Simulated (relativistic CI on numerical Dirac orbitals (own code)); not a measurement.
Electric-dipole transitions in Sg⁹⁵⁺

These numbers are calculated, not measured: Dirac-Coulomb-Breit CI, orbitals from a KLI potential per configuration, model QED (radiative potential, 1s self-energy scaled to tabulated hydrogen-like ionisation energies), unscaled Slater integrals (own radial code, finite nucleus).

Configuration list (outside the closed core [Ne]): 3s, 3p, 3d, 4s, 4p, 4d, 4f, 5s, 5p, 5d, 5f, 5g, 6s, 6p, 6d. Levels of other configurations are missing.

```tsv
λ vac (Å)	Lower	Upper	A (s⁻¹)	E lower (eV)	E upper (eV)
1.2596	3p 2P°_3/2 [3]	5d 2D_5/2 [17]	3.06e+14	2550.3	12393.8
1.2945	3d 2D_3/2 [4]	5f 2F°_5/2 [18]	4.22e+14	2841.5	12419.4
1.3501	3d 2D_5/2 [5]	5f 2F°_7/2 [19]	4.08e+14	3278.8	12462.4
1.3750	3p 2P°_1/2 [2]	4d 2D_3/2 [9]	3.50e+14	287.9	9305.3
1.4988	3s 2S_1/2 [1]	4p 2P°_1/2 [7]	4.08e+14	0.0	8272.4
1.7855	3p 2P°_3/2 [3]	4d 2D_5/2 [10]	5.81e+14	2550.3	9494.3
1.8494	3d 2D_3/2 [4]	4f 2F°_5/2 [11]	1.19e+15	2841.5	9545.3
1.9525	3d 2D_5/2 [5]	4f 2F°_7/2 [12]	1.19e+15	3278.8	9628.8
2.2116	3p 2P°_3/2 [3]	4s 2S_1/2 [6]	3.67e+14	2550.3	8156.3
3.8765	4p 2P°_3/2 [8]	5d 2D_5/2 [17]	1.14e+14	9195.4	12393.8
3.9814	4d 2D_3/2 [9]	5f 2F°_5/2 [18]	2.07e+14	9305.3	12419.4
4.1772	4d 2D_5/2 [10]	5f 2F°_7/2 [19]	2.19e+14	9494.3	12462.4
4.2454	4f 2F°_5/2 [11]	5g 2G_7/2 [20]	3.58e+14	9545.3	12465.7
4.3319	4f 2F°_7/2 [12]	5g 2G_9/2 [21]	3.61e+14	9628.8	12491.0
4.8554	3p 2P°_1/2 [2]	3d 2D_3/2 [4]	5.54e+13	287.9	2841.5
4.8615	3s 2S_1/2 [1]	3p 2P°_3/2 [3]	7.48e+13	0.0	2550.3
4.9020	4p 2P°_3/2 [8]	5s 2S_1/2 [13]	1.17e+14	9195.4	11724.6
7.1772	5p 2P°_3/2 [15]	6d 2D_5/2 [26]	3.25e+13	12242.8	13970.3
9.2050	5p 2P°_3/2 [15]	6s 2S_1/2 [22]	4.55e+13	12242.8	13589.8
9.3538	5d 2D_3/2 [16]	6p 2P°_1/2 [23]	2.90e+13	12296.4	13621.9
11.932	4s 2S_1/2 [6]	4p 2P°_3/2 [8]	1.76e+13	8156.3	9195.4
12.003	4p 2P°_1/2 [7]	4d 2D_3/2 [9]	1.56e+13	8272.4	9305.3
17.020	3p 2P°_3/2 [3]	3d 2D_5/2 [5]	1.69e+12	2550.3	3278.8
23.925	5s 2S_1/2 [13]	5p 2P°_3/2 [15]	5.62e+12	11724.6	12242.8
24.092	5p 2P°_1/2 [14]	5d 2D_3/2 [16]	5.31e+12	11781.8	12296.4
41.473	4p 2P°_3/2 [8]	4d 2D_5/2 [10]	5.01e+11	9195.4	9494.3
42.163	6s 2S_1/2 [22]	6p 2P°_3/2 [24]	2.19e+12	13589.8	13883.8
42.451	6p 2P°_1/2 [23]	6d 2D_3/2 [25]	2.13e+12	13621.9	13914.0
82.154	5p 2P°_3/2 [15]	5d 2D_5/2 [17]	1.77e+11	12242.8	12393.8
143.33	6p 2P°_3/2 [24]	6d 2D_5/2 [26]	7.36e+10	13883.8	13970.3
```

Terms are leading LS components. Brackets give the number of a level in order of energy, since labels repeat. The list gives strong lines, with weight on those to low levels, without lines whose two gauges differ by over a factor of 2.5. Levels whose partners in the same complex of configurations lie outside the list can be far off, and so can their lines. Rates are taken at the computed energies, electric ones in the length gauge.

At this charge energies of transitions that change n are usually good to better than 1 %, and those within a shell (Δn = 0) to a few per cent.

Problem. From the table, what is the radiative lifetime of 5d 2D_5/2?

Solution. The listed rates from this level add up to about 4.19e+14 s⁻¹, 97 % of its decay; with all channels τ = 2.32e-15 s.

The calculation behind this needed 1.1 s on one thread (processor not recorded).
